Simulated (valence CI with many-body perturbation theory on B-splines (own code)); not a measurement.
Values are calculated unless marked as measured or tabulated.
## Energy levels of Fr65+

Level of theory: configuration interaction combined with many-body perturbation theory (CI+MBPT): four valence electrons over a frozen Dirac-Fock core [Ar], radial functions for each j: 9 s, 9 p, 10 d, 8 f, 5 g, 3 h, 1 i, with the one-electron correlation potential Σ1 (screened to all orders), the two-electron term Σ2, the three-electron term Σ3, Breit, model QED; selected single and double excitations, second order for the rest (own B-spline code, finite nucleus).

No measured spectrum was set against this ion. As an estimate, large intervals hold to a few tenths of a per cent, small ones and those within an open d or f shell to about a per cent. The list stops below the first excitations out of the core. Only levels of the ground parity were solved; by the run's estimate the other parity begins above the list, which can be wrong where configurations are misplaced.

Levels 1 to 5 of 5, with energies above the lowest level, (3d3/2^4) J=0. "Leading %" is the weight of the configuration and term that name the level; weights of strongly mixed levels are sums over their largest components and can fall short. In the jj column 3d3/2^4 stands for four electrons in 3d with j = 3/2.

```json
{"No.": "1", "Configuration": "3d4", "Term": "3P", "J": "0", "E (cm⁻¹)": "0", "Leading %": "62", "Leading jj": "3d3/2^4 (100 %)", "g": ""}
{"No.": "2", "Configuration": "3d4", "Term": "5D", "J": "1", "E (cm⁻¹)": "1175000", "Leading %": "53", "Leading jj": "3d3/2^3 3d5/2 (100 %)", "g": "1.485"}
{"No.": "3", "Configuration": "3d4", "Term": "3F", "J": "4", "E (cm⁻¹)": "1284700", "Leading %": "27", "Leading jj": "3d3/2^3 3d5/2 (100 %)", "g": "1.044"}
{"No.": "4", "Configuration": "3d4", "Term": "5D", "J": "2", "E (cm⁻¹)": "1332100", "Leading %": "24", "Leading jj": "3d3/2^3 3d5/2 (98 %)", "g": "1.163"}
{"No.": "5", "Configuration": "3d4", "Term": "3F", "J": "3", "E (cm⁻¹)": "1361800", "Leading %": "32", "Leading jj": "3d3/2^3 3d5/2 (99 %)", "g": "1.084"}
```

The ionisation energy to 3d3 2D_3/2 of the next ion comes out as 7503.1 eV (NIST: 7500 ± 30 eV (theoretical)). All 5 levels together are meant to be complete up to 2422000 cm⁻¹.

Run time: the calculation behind this took 67 s of wall time on one thread of Arm Neoverse V2. The host was shared with other jobs, which can slow a run.
